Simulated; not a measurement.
Reaction: CH2N (SMILES C=[N], doublet) → CH2N (SMILES N=[CH], doublet)
Each species at its own B3LYP-D3(BJ)/def2-TZVP minimum. The product is cis-HCNH (both hydrogens on the same side of the C-N bond), not the more stable trans isomer.

Quantity: isomerisation energy (electronic), in kcal/mol. Radicals and triplets start from unrestricted determinants; spin-orbit coupling is neglected. CBS(X,Y): correlation extrapolated as X^-3, Hartree-Fock from the larger set (Q,5: extrapolated as (X+1)exp(-9√X)). A bracket is a step between two methods taken in the basis named. The functionals are non-relativistic, so their misses hold any scalar relativity. Double hybrids freeze cores in their MP2 part. '+ core + X2C': CCSD(T) terms for core correlation (cc-pwCVTZ) and scalar relativity (cc-pVTZ-DK). The UHF reference of CH2N (C=[N], doublet) is spin-contaminated (<S^2> up to 0.18 over the pure value in the sets run). The UHF reference of CH2N ([CH]=N, doublet) is spin-contaminated (<S^2> up to 0.08 over the pure value in the sets run).

CCSD(T)/CBS(cc-pVQZ,cc-pV5Z) + [CCSDT(Q) - CCSD(T)]/cc-pVTZ + [CCSDTQ - CCSDT(Q)]/cc-pVDZ + core + X2C gives 12.5 kcal/mol.

Q: How far off this value is PBE/def2-TZVPD, in which direction, and how far these levels: r2SCAN/def2-TZVPD, wB97M-V/def2-TZVPD, B2PLYP/def2-TZVPD, CCSD(T)/CBS(cc-pVQZ,cc-pV5Z) + core + X2C?

A: PBE gives 10.2 kcal/mol, 2.3 kcal/mol below it. Differences of the others: r2SCAN/def2-TZVPD 0.0; wB97M-V/def2-TZVPD 0.0; B2PLYP/def2-TZVPD -0.9; CCSD(T)/CBS(cc-pVQZ,cc-pV5Z) + core + X2C -0.2 kcal/mol.
